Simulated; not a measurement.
**Nudged elastic band run: AlClH8O2W**

Input file:

```yaml
crystal:
  periodic: [false, false, false]
  atoms:
    - { symbol: W, position_ang: [0.072822, 0.015023, 0.621251] }
    - { symbol: Cl, position_ang: [-1.737849, -0.378171, 1.974477] }
    - { symbol: O, position_ang: [2.158168, -0.312832, 0.267131] }
    - { symbol: H, position_ang: [2.461162, -0.629086, -0.587923] }
    - { symbol: H, position_ang: [0.396046, 1.280126, -0.415486] }
    - { symbol: H, position_ang: [-1.18994, 0.653388, -0.259602] }
    - { symbol: H, position_ang: [0.176463, -1.561248, 0.03698] }
    - { symbol: H, position_ang: [0.080341, -0.246687, -1.026608] }
    - { symbol: O, position_ang: [1.250917, 1.069756, 1.978382] }
    - { symbol: Al, position_ang: [3.029865, 0.856968, 1.396568] }
    - { symbol: H, position_ang: [3.911579, 0.114552, 2.486094] }
    - { symbol: H, position_ang: [3.522904, 2.175921, 0.657708] }
    - { symbol: H, position_ang: [0.914621, 1.876489, 2.385429] }
basis:
  gaussian: { orbitals: def2-SVP }
hamiltonian:
  xc: pbe0
  dispersion: d4
neb:
  order_check: false
  images: 7
  f_tol: 0.03
  max_iterations: 60
  final_atoms:
    - { symbol: W, position_ang: [0.44657263, 0.45487961, -0.19181611] }
    - { symbol: Cl, position_ang: [-0.39664841, -0.20153533, 3.57213973] }
    - { symbol: O, position_ang: [2.36738516, -0.4497109, -0.0035602] }
    - { symbol: H, position_ang: [2.39618439, -1.36763211, 0.29181288] }
    - { symbol: H, position_ang: [-0.59134663, 1.33446838, -1.20412278] }
    - { symbol: H, position_ang: [-1.22717054, 0.21700645, -0.11091319] }
    - { symbol: H, position_ang: [-0.0171694, -1.1417142, 0.16424374] }
    - { symbol: H, position_ang: [1.09864975, 0.89285553, -1.68843351] }
    - { symbol: O, position_ang: [1.03558103, 1.46116483, 1.13720516] }
    - { symbol: Al, position_ang: [2.89222186, 0.84462412, 1.2778468] }
    - { symbol: H, position_ang: [3.09009541, 0.11743992, 2.66932331] }
    - { symbol: H, position_ang: [3.83159721, 1.93980955, 0.63912705] }
    - { symbol: H, position_ang: [0.12114654, 0.81254314, 2.96154812] }
  initial_path:
    images:
      - { positions_ang: [[0.072822, 0.015023, 0.621251], [-1.737849, -0.378171, 1.974477], [2.158168, -0.312832, 0.267131], [2.461162, -0.629086, -0.587923], [0.396046, 1.280126, -0.415486], [-1.18994, 0.653388, -0.259602], [0.176463, -1.561248, 0.03698], [0.080341, -0.246687, -1.026608], [1.250917, 1.069756, 1.978382], [3.029865, 0.856968, 1.396568], [3.911579, 0.114552, 2.486094], [3.522904, 2.175921, 0.657708], [0.914621, 1.876489, 2.385429]] }
      - { positions_ang: [[0.06150548, -0.00012823, 0.46146818], [-1.33502092, -0.20983408, 2.15497716], [2.10928183, -0.26372258, 0.22556379], [2.41044846, -0.7405694, -0.38641549], [0.32274531, 1.37507197, -0.36854262], [-1.31447271, 0.49434106, -0.22549077], [0.12041441, -1.60870442, 0.07572298], [0.09132715, -0.24988743, -1.20040195], [1.31901672, 1.17958903, 1.62999482], [2.99746466, 0.95061693, 1.46698021], [3.77780046, 0.03009777, 2.35930569], [3.54985261, 2.24269531, 1.07720254], [0.93673554, 1.71463308, 2.24403647]] }
      - { positions_ang: [[0.05018896, -0.01527945, 0.30168536], [-0.93219283, -0.04149717, 2.33547733], [2.06039566, -0.21461317, 0.18399658], [2.35973492, -0.8520528, -0.18490798], [0.24944462, 1.47001795, -0.32159925], [-1.43900542, 0.33529413, -0.19137955], [0.06436581, -1.65616085, 0.11446596], [0.10231329, -0.25308787, -1.37419591], [1.38711643, 1.28942207, 1.28160765], [2.96506433, 1.04426586, 1.53739241], [3.64402191, -0.05435647, 2.23251738], [3.57680122, 2.30946963, 1.49669708], [0.95885009, 1.55277715, 2.10264395]] }
      - { positions_ang: [[0.03887245, -0.03043068, 0.14190253], [-0.52936475, 0.12683975, 2.51597749], [2.0115095, -0.16550375, 0.14242937], [2.30902138, -0.9635362, 0.01659953], [0.17614393, 1.56496392, -0.27465587], [-1.56353813, 0.17624719, -0.15726832], [0.00831722, -1.70361727, 0.15320894], [0.11329944, -0.2562883, -1.54798986], [1.45521615, 1.3992551, 0.93322047], [2.93266399, 1.13791479, 1.60780462], [3.51024337, -0.1388107, 2.10572907], [3.60374983, 2.37624394, 1.91619161], [0.98096463, 1.39092123, 1.96125142]] }
      - { positions_ang: [[0.02755593, -0.0455819, -0.01788029], [-0.12653667, 0.29517666, 2.69647766], [1.96262333, -0.11639433, 0.10086216], [2.25830784, -1.07501961, 0.21810704], [0.10284324, 1.65990989, -0.2277125], [-1.68807083, 0.01720025, -0.1231571], [-0.04773138, -1.7510737, 0.19195192], [0.12428559, -0.25948874, -1.72178382], [1.52331586, 1.50908813, 0.58483329], [2.90026366, 1.23156372, 1.67821683], [3.37646482, -0.22326494, 1.97894076], [3.63069844, 2.44301825, 2.33568615], [1.00307917, 1.2290653, 1.81985889]] }
      - { positions_ang: [[0.1323101, 0.07953348, -0.06136424], [-0.1940646, 0.17099866, 2.91539318], [2.06381379, -0.19972347, 0.07475657], [2.29277698, -1.14817273, 0.2365335], [-0.07070423, 1.57854952, -0.47181507], [-1.57284576, 0.0671518, -0.12009612], [-0.04009088, -1.59873382, 0.18502487], [0.36787663, 0.02859733, -1.71344624], [1.40138215, 1.49710731, 0.72292626], [2.89825321, 1.13482882, 1.57812432], [3.30487247, -0.13808872, 2.1515364], [3.68092313, 2.31721608, 1.91154638], [0.78259601, 1.12493476, 2.1052812]] }
      - { positions_ang: [[0.23706428, 0.20464885, -0.1048482], [-0.26159254, 0.04682067, 3.13430869], [2.16500424, -0.28305262, 0.04865098], [2.32724612, -1.22132586, 0.25495996], [-0.2442517, 1.49718914, -0.71591764], [-1.45762069, 0.11710335, -0.11703514], [-0.03245039, -1.44639395, 0.17809783], [0.61146767, 0.3166834, -1.70510866], [1.27944845, 1.48512648, 0.86101923], [2.89624276, 1.03809392, 1.47803181], [3.23328012, -0.05291251, 2.32413204], [3.73114782, 2.1914139, 1.4874066], [0.56211286, 1.02080422, 2.39070351]] }
      - { positions_ang: [[0.34181845, 0.32976423, -0.14833215], [-0.32912047, -0.07735733, 3.35322421], [2.2661947, -0.36638176, 0.02254539], [2.36171525, -1.29447898, 0.27338642], [-0.41779916, 1.41582876, -0.96002021], [-1.34239561, 0.1670549, -0.11397417], [-0.0248099, -1.29405407, 0.17117078], [0.85505871, 0.60476947, -1.69677109], [1.15751474, 1.47314565, 0.9991122], [2.89423231, 0.94135902, 1.37793931], [3.16168776, 0.0322637, 2.49672768], [3.78137252, 2.06561172, 1.06326682], [0.3416297, 0.91667368, 2.67612582]] }
      - { positions_ang: [[0.44657263, 0.45487961, -0.19181611], [-0.39664841, -0.20153533, 3.57213973], [2.36738516, -0.4497109, -0.0035602], [2.39618439, -1.36763211, 0.29181288], [-0.59134663, 1.33446838, -1.20412278], [-1.22717054, 0.21700645, -0.11091319], [-0.0171694, -1.1417142, 0.16424374], [1.09864975, 0.89285553, -1.68843351], [1.03558103, 1.46116483, 1.13720516], [2.89222186, 0.84462412, 1.2778468], [3.09009541, 0.11743992, 2.66932331], [3.83159721, 1.93980955, 0.63912705], [0.12114654, 0.81254314, 2.96154812]] }
```

Run as:

```bash
$ dft run input.yaml --threads 4 --pin off --max-ram 5120MiB --backend cpu --events-out ev --progress --plain --runs-dir out
```

Output, in part (warnings, iteration lines):

```
NEB end point (image 0): max|allowed force component| = 1.227e-2 eV/Å (the criterion of neb.relax_end_points is 1.000e-2)
NEB end point (image 8): max|allowed force component| = 2.396e-2 eV/Å (the criterion of neb.relax_end_points is 1.000e-2)
NEB iter   1: max|band force component| = 1.367e1 eV/Å  barrier→ = 11.2999 eV  barrier← = 10.0490 eV  Δτ_max = 0.2000 Å  (347 SCF iters)
NEB iter   2: max|band force component| = 5.326e0 eV/Å  barrier→ = 6.6772 eV  barrier← = 5.4262 eV  Δτ_max = 0.2000 Å  (293 SCF iters)
NEB iter   3: max|band force component| = 2.215e0 eV/Å  barrier→ = 4.1235 eV  barrier← = 2.8726 eV  Δτ_max = 0.1997 Å  (266 SCF iters)
NEB iter   4: max|band force component| = 4.044e0 eV/Å  barrier→ = 3.2024 eV  barrier← = 1.9515 eV  Δτ_max = 0.0999 Å  (272 SCF iters)
NEB iter   5: max|band force component| = 1.689e0 eV/Å  barrier→ = 2.5284 eV  barrier← = 1.2775 eV  Δτ_max = 0.2000 Å  (251 SCF iters)
NEB iter   6: max|band force component| = 3.473e0 eV/Å  barrier→ = 2.1382 eV  barrier← = 0.8872 eV  Δτ_max = 0.1009 Å  (263 SCF iters)
NEB iter   7: max|band force component| = 9.442e-1 eV/Å  barrier→ = 2.0219 eV  barrier← = 0.7709 eV  Δτ_max = 0.2000 Å  (245 SCF iters)
NEB iter   8: max|band force component| = 1.341e0 eV/Å  barrier→ = 1.7909 eV  barrier← = 0.5399 eV  Δτ_max = 0.2000 Å  (242 SCF iters)
NEB iter   9: max|band force component| = 1.618e0 eV/Å  barrier→ = 1.5940 eV  barrier← = 0.3430 eV  Δτ_max = 0.1004 Å  (249 SCF iters)
NEB iter  10: max|band force component| = 1.290e0 eV/Å  barrier→ = 1.5287 eV  barrier← = 0.2777 eV  Δτ_max = 0.2000 Å  (243 SCF iters)
NEB iter  11: max|band force component| = 1.805e0 eV/Å  barrier→ = 1.3763 eV  barrier← = 0.1253 eV  Δτ_max = 0.1977 Å  (251 SCF iters)
NEB iter  12: max|band force component| = 1.744e0 eV/Å  barrier→ = 1.3882 eV  barrier← = 0.1373 eV  Δτ_max = 0.1977 Å  (250 SCF iters)
NEB iter  13: max|band force component| = 1.786e0 eV/Å  barrier→ = 1.4393 eV  barrier← = 0.1883 eV  Δτ_max = 0.1984 Å  (245 SCF iters)
NEB iter  14: max|band force component| = 1.557e0 eV/Å  barrier→ = 1.4481 eV  barrier← = 0.1971 eV  Δτ_max = 0.2000 Å  (251 SCF iters)
NEB iter  15: max|band force component| = 1.371e0 eV/Å  barrier→ = 1.4116 eV  barrier← = 0.1607 eV  Δτ_max = 0.1969 Å  (252 SCF iters)
NEB iter  16: max|band force component| = 1.443e0 eV/Å  barrier→ = 1.4111 eV  barrier← = 0.1602 eV  Δτ_max = 0.2000 Å  (254 SCF iters)
NEB iter  17: max|band force component| = 1.215e0 eV/Å  barrier→ = 1.4221 eV  barrier← = 0.1711 eV  Δτ_max = 0.2000 Å  (250 SCF iters)
NEB iter  18: max|band force component| = 7.632e-1 eV/Å  barrier→ = 1.4541 eV  barrier← = 0.2031 eV  Δτ_max = 0.2000 Å  (247 SCF iters)
NEB iter  19: max|band force component| = 6.267e-1 eV/Å  barrier→ = 1.4868 eV  barrier← = 0.2359 eV  Δτ_max = 0.2000 Å  (249 SCF iters)
NEB iter  20: max|band force component| = 6.078e-1 eV/Å  barrier→ = 1.5842 eV  barrier← = 0.3333 eV  Δτ_max = 0.2000 Å  (249 SCF iters)
NEB iter  21: max|band force component| = 6.900e-1 eV/Å  barrier→ = 1.6314 eV  barrier← = 0.3805 eV  Δτ_max = 0.1015 Å  (252 SCF iters)
NEB iter  22: max|band force component| = 5.221e-1 eV/Å  barrier→ = 1.6006 eV  barrier← = 0.3497 eV  Δτ_max = 0.1009 Å  (241 SCF iters)
NEB iter  23: max|band force component| = 4.719e-1 eV/Å  barrier→ = 1.5504 eV  barrier← = 0.2994 eV  CI = image 6  Δτ_max = 0.1024 Å  (249 SCF iters)
NEB iter  24: max|band force component| = 7.801e-1 eV/Å  barrier→ = 1.6230 eV  barrier← = 0.3720 eV  CI = image 6  Δτ_max = 0.1014 Å  (249 SCF iters)
NEB iter  25: max|band force component| = 6.938e-1 eV/Å  barrier→ = 1.6557 eV  barrier← = 0.4047 eV  CI = image 6  Δτ_max = 0.2000 Å  (247 SCF iters)
NEB iter  26: max|band force component| = 4.979e-1 eV/Å  barrier→ = 1.7240 eV  barrier← = 0.4730 eV  CI = image 6  Δτ_max = 0.2000 Å  (245 SCF iters)
NEB iter  27: max|band force component| = 5.317e-1 eV/Å  barrier→ = 1.8056 eV  barrier← = 0.5546 eV  CI = image 6  Δτ_max = 0.0994 Å  (250 SCF iters)
NEB iter  28: max|band force component| = 4.480e-1 eV/Å  barrier→ = 1.7956 eV  barrier← = 0.5446 eV  CI = image 6  Δτ_max = 0.1006 Å  (246 SCF iters)
NEB iter  29: max|band force component| = 2.979e-1 eV/Å  barrier→ = 1.7640 eV  barrier← = 0.5131 eV  CI = image 6  Δτ_max = 0.1004 Å  (247 SCF iters)
NEB iter  30: max|band force component| = 2.554e-1 eV/Å  barrier→ = 1.7517 eV  barrier← = 0.5007 eV  CI = image 6  Δτ_max = 0.1006 Å  (247 SCF iters)
NEB iter  31: max|band force component| = 3.396e-1 eV/Å  barrier→ = 1.7478 eV  barrier← = 0.4968 eV  CI = image 6  Δτ_max = 0.0505 Å  (245 SCF iters)
NEB iter  32: max|band force component| = 3.382e-1 eV/Å  barrier→ = 1.7468 eV  barrier← = 0.4958 eV  CI = image 6  Δτ_max = 0.0502 Å  (252 SCF iters)
NEB iter  33: max|band force component| = 3.502e-1 eV/Å  barrier→ = 1.7463 eV  barrier← = 0.4953 eV  CI = image 6  Δτ_max = 0.1014 Å  (237 SCF iters)
NEB iter  34: max|band force component| = 4.609e-1 eV/Å  barrier→ = 1.7459 eV  barrier← = 0.4949 eV  CI = image 6  Δτ_max = 0.1006 Å  (237 SCF iters)
NEB iter  35: max|band force component| = 5.564e-1 eV/Å  barrier→ = 1.7457 eV  barrier← = 0.4947 eV  CI = image 6  Δτ_max = 0.2000 Å  (247 SCF iters)
NEB iter  36: max|band force component| = 6.670e-1 eV/Å  barrier→ = 1.7457 eV  barrier← = 0.4947 eV  CI = image 6  Δτ_max = 0.2000 Å  (241 SCF iters)
NEB iter  37: max|band force component| = 4.899e-1 eV/Å  barrier→ = 1.7456 eV  barrier← = 0.4947 eV  CI = image 6  Δτ_max = 0.2000 Å  (233 SCF iters)
NEB iter  38: max|band force component| = 5.638e-1 eV/Å  barrier→ = 1.7456 eV  barrier← = 0.4946 eV  CI = image 6  Δτ_max = 0.1008 Å  (236 SCF iters)
NEB iter  39: max|band force component| = 3.595e-1 eV/Å  barrier→ = 1.7456 eV  barrier← = 0.4946 eV  CI = image 6  Δτ_max = 0.1005 Å  (232 SCF iters)
NEB iter  40: max|band force component| = 3.525e-1 eV/Å  barrier→ = 1.7456 eV  barrier← = 0.4946 eV  CI = image 6  Δτ_max = 0.1003 Å  (231 SCF iters)
NEB iter  41: max|band force component| = 7.678e-1 eV/Å  barrier→ = 1.7455 eV  barrier← = 0.4946 eV  CI = image 6  Δτ_max = 0.1016 Å  (230 SCF iters)
NEB iter  42: max|band force component| = 1.101e0 eV/Å  barrier→ = 1.7455 eV  barrier← = 0.4946 eV  CI = image 6  Δτ_max = 0.1960 Å  (230 SCF iters)
NEB iter  43: max|band force component| = 1.455e0 eV/Å  barrier→ = 1.7455 eV  barrier← = 0.4946 eV  CI = image 6  Δτ_max = 0.2000 Å  (241 SCF iters)
NEB iter  44: max|band force component| = 1.080e0 eV/Å  barrier→ = 1.7455 eV  barrier← = 0.4946 eV  CI = image 6  Δτ_max = 0.2000 Å  (236 SCF iters)
NEB iter  45: max|band force component| = 7.199e-1 eV/Å  barrier→ = 1.7455 eV  barrier← = 0.4946 eV  CI = image 6  Δτ_max = 0.2000 Å  (237 SCF iters)
NEB iter  46: max|band force component| = 9.587e-1 eV/Å  barrier→ = 1.7455 eV  barrier← = 0.4946 eV  CI = image 6  Δτ_max = 0.1007 Å  (225 SCF iters)
NEB iter  47: max|band force component| = 7.396e-1 eV/Å  barrier→ = 1.7455 eV  barrier← = 0.4946 eV  CI = image 6  Δτ_max = 0.0999 Å  (219 SCF iters)
NEB iter  48: max|band force component| = 7.134e-1 eV/Å  barrier→ = 1.7455 eV  barrier← = 0.4946 eV  CI = image 6  Δτ_max = 0.0994 Å  (218 SCF iters)
NEB iter  49: max|band force component| = 5.784e-1 eV/Å  barrier→ = 1.7455 eV  barrier← = 0.4946 eV  CI = image 6  Δτ_max = 0.2000 Å  (225 SCF iters)
NEB iter  50: max|band force component| = 1.165e0 eV/Å  barrier→ = 1.7455 eV  barrier← = 0.4946 eV  CI = image 6  Δτ_max = 0.1001 Å  (233 SCF iters)
NEB iter  51: max|band force component| = 3.076e-1 eV/Å  barrier→ = 1.7455 eV  barrier← = 0.4946 eV  CI = image 6  Δτ_max = 0.2000 Å  (225 SCF iters)
NEB iter  52: max|band force component| = 4.883e-1 eV/Å  barrier→ = 1.7455 eV  barrier← = 0.4946 eV  CI = image 6  Δτ_max = 0.1004 Å  (234 SCF iters)
NEB iter  53: max|band force component| = 2.749e-1 eV/Å  barrier→ = 1.7455 eV  barrier← = 0.4946 eV  CI = image 6  Δτ_max = 0.0848 Å  (224 SCF iters)
NEB iter  54: max|band force component| = 2.882e-1 eV/Å  barrier→ = 1.7455 eV  barrier← = 0.4946 eV  CI = image 6  Δτ_max = 0.0427 Å  (227 SCF iters)
NEB iter  55: max|band force component| = 1.109e-1 eV/Å  barrier→ = 1.7455 eV  barrier← = 0.4946 eV  CI = image 6  Δτ_max = 0.0854 Å  (219 SCF iters)
NEB iter  56: max|band force component| = 1.829e-1 eV/Å  barrier→ = 1.7455 eV  barrier← = 0.4946 eV  CI = image 6  Δτ_max = 0.0427 Å  (220 SCF iters)
NEB iter  57: max|band force component| = 1.052e-1 eV/Å  barrier→ = 1.7455 eV  barrier← = 0.4946 eV  CI = image 6  Δτ_max = 0.0428 Å  (221 SCF iters)
NEB iter  58: max|band force component| = 1.241e-1 eV/Å  barrier→ = 1.7455 eV  barrier← = 0.4946 eV  CI = image 6  Δτ_max = 0.0213 Å  (222 SCF iters)
NEB iter  59: max|band force component| = 8.662e-2 eV/Å  barrier→ = 1.7455 eV  barrier← = 0.4946 eV  CI = image 6  Δτ_max = 0.0429 Å  (223 SCF iters)
NEB iter  60: max|band force component| = 1.626e-1 eV/Å  barrier→ = 1.7455 eV  barrier← = 0.4946 eV  CI = image 6  Δτ_max = 0.0428 Å  (218 SCF iters)
Error: NEB band did not converge after 60 iterations: max|band force component| = 1.63e-1 eV/Å (threshold 3.0e-2); raise `neb.max_iterations` in a new run, which can start from the last band evaluated (`neb.initial_path`, with `crystal.atoms` and `neb.final_atoms` set to its first and last images), …
```

It did not converge within its limit. The band didn't meet its force threshold, so its energies are provisional: the largest band force was still 0.16 eV/Å, and over the last iterations the top stayed at 1.75 eV. Neighbouring images lie up to 2.1 Å apart, so the band is torn or far too coarse. The orbitals stay closed-shell, which can raise the energy where a bond breaks towards radicals; this wasn't checked here.

Final band (atoms are numbered from 1 in the order of the input):

```csv
image,path coordinate (Å),energy (kcal/mol),W1–Cl2 (Å),O9–H13 (Å),Cl2–H13 (Å)
0,0.00,0.0,2.29,0.96,3.51
1,2.12,0.4,2.30,0.96,3.02
2,4.24,0.2,2.30,0.96,3.17
3,6.35,2.5,2.33,0.96,2.83
4,8.47,2.4,2.33,0.96,2.73
5,10.59,6.6,2.35,0.97,2.28
6,12.71,40.3,2.82,1.23,1.54
7,13.43,30.7,3.34,1.87,1.30
8,14.16,28.8,3.91,2.14,1.29
```

Run time: 12 min on 4 threads of Intel(R) Xeon(R) 6975P-C (Granite Rapids), with other jobs on the host, peak memory 0.45 GiB.
